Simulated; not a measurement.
Initial-state core-level shifts of the einsteinium ion Es+ when its valence configuration changes from [Rn] 5f11 7s1. Calculated with a radial shooting solver on a logarithmic mesh with Libxc functionals: Dirac Kohn-Sham, PBE, spin-unpolarised, spherical densities, finite nucleus; open shells are shared between the two j in proportion to 2j + 1; Fermi nuclear charge, rms radius 5.85 fm (estimated from 0.836 A^(1/3) + 0.57 fm). Shifts are changes of the shell-averaged eigenvalues in eV (positive: less bound); the change of the density at the nucleus, which sets a Mossbauer isomer shift, is in e/bohr^3, on a base of 1.12e+07.

valence	4s	4p	5s	6p	density at nucleus
5f11 6d1	+0.839	+0.840	+0.851	+0.895	-297
5f12	+5.762	+5.760	+5.764	+3.821	-425
5f10.5 6d0.5 7s1	-2.809	-2.806	-2.783	-1.534	+98
5f11.5 6d0.5	+3.381	+3.380	+3.382	+2.349	-367
5f10 6d1 7s1	-5.708	-5.700	-5.641	-3.017	+202
5f11 7p1	-1.616	-1.616	-1.619	-1.643	-289
5f9 7s1 7p2	-17.925	-17.905	-17.723	-11.702	+568
5f10 7s1 7p1	-8.595	-8.588	-8.536	-5.854	+258
5f9 6d2 7s1	-11.755	-11.734	-11.555	-5.864	+428

Time and hardware: 10 timed runs behind this needed 0.19 to 0.22 s of wall time each (median 0.21 s), on one thread (processor not recorded).
